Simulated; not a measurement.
Someone proposes this structure and relaxes it. B(Me)3 (intended: SMILES CB(C)C), positions of B1 and C10 exchanged.

```xyz
13

B     -0.9827     0.8084    -0.9311
C      1.5178    -0.1484    -0.3964
H      1.8994    -1.1491    -0.2011
H      2.1160     0.5239     0.2204
H      1.7315     0.0992    -1.4336
C     -0.5356    -0.6552     1.3361
H     -1.1581    -1.5135     1.0803
H     -1.1782     0.0182     1.9004
H      0.2455    -1.0144     2.0017
C      0.0000     0.0049     0.0063
H     -1.9741     0.9658    -0.5126
H     -1.1086     0.2778    -1.8753
H     -0.5730     1.7825    -1.1950
```
Charge 0, spin multiplicity 1.

Level of theory: PBE0/def2-TZVP, restricted.

After 28 energy evaluations the energy has fallen by 2.52 eV and it rearranges, SMILES BC(C)C. Against the start: No longer counted as bonds: B1–H12 (1.09 → 1.97 Å). Newly counted as bonds: C10–H12 (2.20 → 1.12 Å). The end point (Cs): minimum.

Final geometry:
Bonds (Å): B1–C10 1.546, B1–H11 1.199, B1–H13 1.199, C2–H3 1.094, C2–H4 1.094, C2–H5 1.092, C2–C10 1.525, C6–H7 1.094, C6–H8 1.092, C6–H9 1.094, C6–C10 1.525, C10–H12 1.120; angles (°): C10–B1–H11 120.5, C10–B1–H13 120.5, H11–B1–H13 118.7, H3–C2–H4 107.2, H3–C2–H5 108.2, H3–C2–C10 111.7, H4–C2–H5 107.5, H4–C2–C10 110.5, H5–C2–C10 111.7, H7–C6–H8 108.2, H7–C6–H9 107.2, H7–C6–C10 111.7, H8–C6–H9 107.5, H8–C6–C10 111.7, H9–C6–C10 110.5, B1–C10–C2 117.0, B1–C10–C6 117.0, B1–C10–H12 93.6, C2–C10–C6 112.4, C2–C10–H12 107.1, C6–C10–H12 107.1.

Another start of this set ends 1.23 eV lower at this level (the intended structure, SMILES CB(C)C; C1). Bonds are judged by distance (1.2 times the sum of covalent radii, 1.32 for bridging hydrogen, 1.5 where pieces are held stiffly; atoms across a flat four-ring of two O, N, S or halogen bridges, and doubly bridged s-block atoms, are not joined).
